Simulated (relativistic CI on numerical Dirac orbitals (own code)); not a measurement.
The 5f ions of charge 3+

These numbers are calculated, not measured: Dirac-Coulomb-Breit CI, KLI orbitals optimised for each configuration, model QED (radiative potential, 1s self-energy scaled to tabulated hydrogen-like ionisation energies), unscaled Slater integrals (own radial code, finite nucleus).

Each species is treated in one configuration, given outside its closed core, with all valence electrons in the open shell. Radial values are for the open shell of highest l, unscaled and averaged over j; ζ includes the Breit term. Labels give the leading LS character, summed over repeated terms.

```csv
Ion,Configuration,Its lowest level,LS weight (%),Next level,E (cm⁻¹),⟨r⟩ (bohr),⟨r²⟩ (bohr²),ζ (cm⁻¹)
Th3+,5f,2F°_5/2,100,2F°_7/2,3835.4,1.609,3.145,1091
Pa3+,5f2,3H_4,92,3H_5,4155.7,1.51,2.767,1361
U3+,5f3,4I°_9/2,90,4I°_11/2,3963.4,1.43,2.477,1639
Np3+,5f4,5I_4,89,5I_5,3329.1,1.362,2.246,1928
Pu3+,5f5,6H°_5/2,81,6H°_7/2,2697.4,1.304,2.057,2230
Am3+,5f6,7F_0,63,7F_1,1885.6,1.253,1.898,2545
Cm3+,5f7,8S°_7/2,87,J = 7/2 (mixed),24288,1.208,1.763,2876
Bk3+,5f8,7F_6,81,7F_5,4520.2,1.167,1.646,3223
Cf3+,5f9,6H°_15/2,76,6H°_13/2,7547.1,1.13,1.543,3587
Es3+,5f10,5I_8,80,5I_7,10420,1.097,1.452,3968
Fm3+,5f11,?,?,?,?,?,?,?
Md3+,5f12,3H_6,98,3F_4,4426.6,1.037,1.298,4789
No3+,5f13,2F°_7/2,100,2F°_5/2,18367,1.01,1.232,5229
```

Question: Fill in the row of Fm3+.

Answer: Its lowest level 4I°_15/2; LS weight (%) 92; Next level J = 9/2 (mixed); E (cm⁻¹) 11286; ⟨r⟩ (bohr) 1.066; ⟨r²⟩ (bohr²) 1.371; ζ (cm⁻¹) 4369.

With one configuration, terms of near-neutral atoms and ions can be 10 to 25 % off, and close levels can change places.

At low charge ζ of a weakly bound d or f electron comes out too small.

Cost: 13 timed runs behind this took 0.18 to 0.26 s of wall time each (median 0.21 s), on one thread (processor not recorded).
